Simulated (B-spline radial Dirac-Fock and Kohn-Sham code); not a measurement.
## X-ray scattering factor of Fm⁵⁰⁺

System: fermium as Fm⁵⁰⁺, [Kr] 4d10 4f4.

Model: relativistic Hartree-Fock (Dirac-Fock) wave functions, averaged over the configuration. Program: a radial B-spline solver. f₀ is the Fourier transform of the spherical electron density, S the Waller-Hartree incoherent function, and s = sin θ/λ.

| s (Å⁻¹) | f₀ | S |
| --- | --- | --- |
| 0 | 50.000 | 0.000 |
| 0.05 | 49.957 | 0.033 |
| 0.1 | 49.827 | 0.133 |
| 0.15 | 49.612 | 0.297 |
| 0.2 | 49.313 | 0.524 |
| 0.25 | 48.932 | 0.812 |
| 0.3 | 48.474 | 1.158 |
| 0.35 | 47.940 | 1.556 |
| 0.4 | 47.335 | 2.005 |
| 0.45 | 46.663 | 2.497 |
| 0.5 | 45.930 | 3.030 |
| 0.6 | 44.299 | 4.196 |
| 0.7 | 42.488 | 5.463 |
| 0.8 | 40.542 | 6.792 |
| 0.9 | 38.509 | 8.151 |
| 1 | 36.436 | 9.514 |
| 1.1 | 34.364 | 10.858 |
| 1.2 | 32.331 | 12.170 |
| 1.4 | 28.504 | 14.668 |
| 1.6 | 25.136 | 16.985 |
| 1.8 | 22.306 | 19.136 |
| 2 | 20.014 | 21.139 |
| 2.5 | 16.170 | 25.569 |
| 3 | 13.864 | 29.182 |
| 3.5 | 12.054 | 32.036 |
| 4 | 10.376 | 34.299 |
| 5 | 7.576 | 37.700 |
| 6 | 5.873 | 40.200 |

f₀ starts at the number of electrons, 50, and has fallen to half at s ≈ 1.61 Å⁻¹. The sum of ⟨r²⟩ over the electrons is 2.355 bohr².

Values without a named source are computed, but for edge energies of neutral atoms, which are taken from tables.
